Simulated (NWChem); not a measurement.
|  | SMILES | formula | geometry optimised at |
|---|---|---|---|
| A | C[S][Be][OH] | CH4BeOS | PBE0/def2-SVP |
| B | [Cu][I] | CuI | PBE0/def2-SVP |
| C | CS[Te]O | CH4OSTe | PBE0/def2-SVP |
| D | [Li][OH] | LiOH | PBE0/def2-SVP |

Rank by lowest singlet excitation energy, lowest first, as NWChem gives it at PBE/def2-SVPD, TDA; def2 core potentials past Kr. Flexible species stand in one conformer each, which need not be the lowest.

B (1.99 eV), C (3.24 eV), D (3.52 eV), A (4.72 eV)
